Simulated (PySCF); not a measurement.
A PySCF script (with the pyscf-properties extension) for the NMR shieldings of `[SiH3]OCSc1ccccc1`, C7H10OSSi, on a GFN2-xTB geometry:

```python
import basis_set_exchange as bse
import numpy as np
from pyscf import gto, dft
from pyscf.prop import nmr

atoms = """
Si    3.282658   -0.671563   -0.664302
O     2.246500   -0.055302    0.434360
C     1.737625    1.209596    0.522031
S     0.650826    1.672581   -0.877768
C    -0.759372    0.647784   -0.475885
C    -0.687107   -0.726850   -0.632253
C    -1.776533   -1.507565   -0.286220
C    -2.933735   -0.917183    0.194248
C    -3.003319    0.459275    0.333608
C    -1.914777    1.246160    0.001234
H     4.548053    0.063216   -0.628596
H     2.742411   -0.602144   -2.022094
H     3.341710   -2.020495   -0.127575
H     1.141910    1.288800    1.435392
H     2.523684    1.971809    0.517485
H     0.214942   -1.180068   -1.013376
H    -1.721216   -2.580343   -0.398694
H    -3.782624   -1.529960    0.459625
H    -3.904194    0.923583    0.706818
H    -1.952590    2.319349    0.109230
"""
names = dict.fromkeys(["Si", "O", "C", "S", "H"], "pcSseg-1")
basis = {el: gto.basis.parse(bse.get_basis(n, elements=[el], fmt="nwchem")) for el, n in names.items()}
mol = gto.M(atom=atoms, basis=basis, charge=0, verbose=0)
mf = dft.RKS(mol, xc="PBE0")
mf.grids.level = 2
mf.grids.alignment = dft.numint.BLKSIZE   # the property module wants whole blocks of grid points
mf.conv_tol = 1e-9
mf.kernel()

calc = nmr.RKS(mf)   # GIAO
C = mf.mo_coeff
Co = C[:, mf.mo_occ > 0]
resp = mf.gen_response(singlet=True, hermi=2)
def vind(x):   # induced exchange potential for any number of trial vectors
    d = np.einsum("pi,xij,qj->xpq", C, 2 * x.reshape(-1, C.shape[1], Co.shape[1]), Co, optimize=True)
    return np.einsum("xpq,pi,qj->xij", resp(d - d.transpose(0, 2, 1)), C, Co, optimize=True).ravel()
mo1, _ = nmr.rhf.solve_mo1(calc, with_cphf=vind)
sigma = calc.kernel(mo1)
for i, s in enumerate(sigma):   # ppm
    w = np.linalg.eigvalsh((s + s.T) / 2)
    print("%2d %-2s iso %8.1f  s11 %8.1f  s22 %8.1f  s33 %8.1f" % (i, mol.atom_pure_symbol(i), w.mean(), *w))
```

Question: What does it print?

Answer: 
```
 0 Si iso    392.7  s11    343.8  s22    368.9  s33    465.4
 1 O  iso    301.4  s11    250.4  s22    282.7  s33    371.3
 2 C  iso    109.1  s11     75.8  s22    115.4  s33    136.1
 3 S  iso    420.9  s11    272.8  s22    393.5  s33    596.3
 4 C  iso     43.1  s11    -51.6  s22     25.9  s33    154.9
 5 C  iso     44.5  s11    -62.5  s22     37.1  s33    159.0
 6 C  iso     52.9  s11    -57.1  s22     39.9  s33    175.9
 7 C  iso     52.7  s11    -59.2  s22     37.1  s33    180.1
 8 C  iso     52.7  s11    -56.8  s22     38.8  s33    175.9
 9 C  iso     46.7  s11    -57.3  s22     41.4  s33    156.1
10 H  iso     26.9  s11     23.5  s22     24.7  s33     32.6
11 H  iso     26.2  s11     22.9  s22     26.0  s33     29.7
12 H  iso     27.0  s11     23.1  s22     25.3  s33     32.5
13 H  iso     26.7  s11     20.5  s22     27.9  s33     31.8
14 H  iso     26.9  s11     20.3  s22     27.6  s33     32.6
15 H  iso     23.8  s11     18.8  s22     22.8  s33     29.7
16 H  iso     24.1  s11     20.4  s22     24.2  s33     27.6
17 H  iso     24.0  s11     20.7  s22     24.7  s33     26.7
18 H  iso     24.1  s11     20.5  s22     24.8  s33     26.9
19 H  iso     23.8  s11     19.5  s22     22.7  s33     29.1
```

These numbers come from an equivalent density-fitted implementation of the same equations, which agrees with the script to about 0.01 ppm for H and up to a few tenths of a ppm for heavy atoms, so last digits may differ.

Size and cost of the density-fitted run: 234 basis functions, 92 s wall time on 1 thread of an Arm Neoverse N1, shared host; peak memory 1.1 GiB.
